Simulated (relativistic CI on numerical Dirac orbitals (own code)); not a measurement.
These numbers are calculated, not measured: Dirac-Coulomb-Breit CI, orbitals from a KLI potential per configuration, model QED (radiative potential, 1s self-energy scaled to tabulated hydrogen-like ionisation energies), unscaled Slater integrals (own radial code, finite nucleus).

CI space (outside the closed core [Ar] 3d10): 4s2.4p6, 4s2.4p5.4d, 4s2.4p5.4f, 4s.4p6.4d, 4s.4p6.4f, 4p6.4d.4f, 4s2.4p5.5s, 4s2.4p5.5p, 4s2.4p5.5d, 4s.4p6.5s, 4s2.4p5.5f, 4s.4p6.5p, 4s2.4p5.5g, 4s.4p6.5d, 4p6.4f.5s, 4s.4p6.5f, 4s2.4p5.6s, 4s2.4p5.6p, 4s.4p6.5g, 4s2.4p5.6d, 4s2.4p5.6f, 4p6.4d2, 4p5.4d3, 4p5.4d2.4f, 4p5.4d2.5s, 4p5.4d2.5p, 4p6.4f2, 4p5.4d.4f2, 4p5.4f3, 4p5.4f2.5s, 4p5.4f2.5p, 4p6.4d.5s, 4p5.4d.4f.5s, 4p5.4d.5s2, 4p5.4d.5s.5p. Double excitations out of closed p, d and f shells are left out; levels of such configurations are missing from the list, as are those of other unlisted configurations, and high levels can miss mixing partners. These lack a partner that the ground configuration has and come out too high: 4s2.4p5.5d, 4s2.4p5.5f, 4s2.4p5.5g, 4s2.4p5.6s, 4s2.4p5.6p.

At this charge energies of transitions that change n are usually good to better than 1 %, and those within a shell (Δn = 0) to a few per cent.

Outline of the computed level scheme of Fr LII. Lowest level of each configuration: 4s2.4p6 1S_0 at 0.00 eV; 4s2.4p5.4d 3P°_0 at 195.29 eV; 4s2.4p5.4f 3D_1 at 485.78 eV; 4s.4p6.4d 3D_1 at 581.69 eV; 4s.4p6.4f 3F°_2 at 870.52 eV; 4s2.4p5.5s 3P°_2 at 1065.67 eV; 4s2.4p5.5p 3P_1 at 1132.38 eV; 4p6.4d2 3F_2 at 1163.26 eV.

Some strong electric-dipole decays among the lowest 45 levels: 4s2.4p5.5s 1P°_1 → 4s2.4p6 1S_0 (1.1e+13 s⁻¹); 4s2.4p5.4d 1P°_1 → 4s2.4p6 1S_0 (6.2e+12 s⁻¹); 4s2.4p5.5p 3D_2 → 4s2.4p5.4d 3F°_3 (6.0e+12 s⁻¹); 4s2.4p5.5p 3D_3 → 4s2.4p5.4d 3F°_4 (4.5e+12 s⁻¹); 4s2.4p5.5p 3P_1 → 4s2.4p5.4d 3P°_1 (3.5e+12 s⁻¹); 4s2.4p5.5p 3P_1 → 4s2.4p5.4d 3D°_2 (3.5e+12 s⁻¹); 4s.4p6.4d 3D_2 → 4s2.4p5.4d 3F°_3 (2.7e+12 s⁻¹); 4s.4p6.4f 3F°_4 → 4s2.4p5.4f 3G_5 (2.5e+12 s⁻¹).

LS names give the leading component of a level, which can be under half, so a name can repeat, a term be missing and a line seem to break the LS rules.

The run behind this needed 2.8 s (wall time) on one thread of Intel Xeon 6975P-C (Granite Rapids). The host was shared with other jobs.
